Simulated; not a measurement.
The first iterations of a band of CH3Cl2Ga + H2 (9 atoms, charge 0, multiplicity 1).

Method: RHF/def2-SVP.

```
movable images  : 1
climbing image  : yes
spring          : 5.0 eV/Å²
optimiser       : quadratic models (default)
start path      : through a guess of the saddle point
force threshold : 0.05 eV/Å
iteration limit : 60
end points      : relaxed
```

First end point:

```xyz
9
Properties=species:S:1:pos:R:3
Ga 0.013 -0.441 0.023
Cl -0.059 -0.900 2.130
C 1.687 -0.079 -0.929
H 2.120 -1.023 -1.268
H 1.509 0.547 -1.803
H 2.407 0.408 -0.272
Cl -1.907 -0.477 -0.957
H -0.193 2.774 0.757
H -0.128 2.448 1.427
```

Last end point:

```xyz
9
Properties=species:S:1:pos:R:3
Ga 0.155 1.080 -0.464
Cl 0.144 0.217 2.549
C 1.740 0.052 -1.025
H 1.578 -1.019 -0.902
H 1.947 0.244 -2.081
H 2.624 0.345 -0.455
Cl -1.769 0.004 -0.549
H 0.010 2.606 -0.163
H -0.982 -0.274 2.197
```

| iteration | highest image above the first end (eV) | largest band force component (eV/Å) |
| --- | --- | --- |
| 1 | 2.273 | 3.871 |
| 2 | 2.079 | 3.554 |
| 3 | 2.051 | 2.385 |
| 4 | 2.051 | 0.825 |
| 5 | 2.045 | 2.119 |
| 6 | 1.865 | 1.397 |

**Question.** Does the band converge within its limit, and where does its top end?

**Answer.** It converged. It ended after 19 iterations with the highest image 1.889 eV above the first end. Neighbouring images differ by up to 1.9 eV, so the band resolves the path poorly. Another band between the same ends (9 images) ends at a top of the same energy, where a vibrational analysis finds 1 clearly imaginary mode. So few images can step over the top or miss a turn of the path. The orbitals stay closed-shell, which can raise the energy where a bond breaks towards radicals; this wasn't checked here.

Run time: 22 s on 2 threads of Intel(R) Xeon(R) 6975P-C (Granite Rapids) (shared host), peak memory 0.27 GiB.
